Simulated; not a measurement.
Two isomers of C5H8O2: A = `CC(=O)CC(C)=O`, B = `COC(=O)C1CC1`.

Calculated with an electronic-structure code (gas phase, PBE0-D4/def2-TZVP geometries, no zero-point term in ΔE). CCSD(T)/CBS adds triple-zeta CCSD(T) − MP2 to the extrapolated MP2 energy (def2 sets, frozen cores). Functionals use def2-TZVPP. B3LYP here is the variant with VWN-RPA as its local correlation; programs differ in this. One conformer a species, not always the lowest.

Q: Which isomer does CCSD(T)/CBS put lower? Give the gap. (Estimate.)

A: the program gave: A, by 54.7 kJ/mol.

Q: Give E(B) − E(A) in kJ/mol with PBE0-D4, ωB97M-V, CCSD/def2-TZVPP, B3LYP-D4, CCSD(T)/def2-SVP, PBE-D4, LDA (SPW92). (Best estimate.)

A: Computed: PBE0-D4 43.1, ωB97M-V 49.8, CCSD/def2-TZVPP 52.8, B3LYP-D4 61.5, CCSD(T)/def2-SVP 52.4, PBE-D4 52.9, LDA (SPW92) 26.8. None reverses the order clearly.

Q: Does the order hold for the free energy at 298.15 K (harmonic terms from PBE0-D4)? (Estimate.)

A: the program gave: Yes: G(B) − G(A) = +65.8 kJ/mol, for one conformer each. Modes under 60 cm⁻¹, often nearly free rotors, make the harmonic entropy too high.

Largest T1 diagnostic: 0.015.

From BLYP to BHLYP (50 % exact exchange), in def2-TZVPP and without D4, E(B) − E(A) moves by −17.7 kJ/mol. In def2-TZVPP, CCSD(T) changes the Hartree–Fock value by −6.6 kJ/mol (the triples alone add +0.9 kJ/mol) and MP2 changes it by −14.9 kJ/mol.

Wall times of runs on species here (15 atoms): PBE-D4/def2-TZVPP single point (2 runs), 2.4 to 2.7 s each on 2 to 8 threads, plus one NVIDIA H100 GPU for one of the runs; CCSD(T)/def2-TZVPP single point (2 runs), 9.5 s to 9.1 min each on 2 to 8 threads, plus one NVIDIA H100 GPU for one of the runs. They ran on AMD EPYC 7R13 or Arm Neoverse V1. The hosts and some GPUs were shared, and the program was a development build.
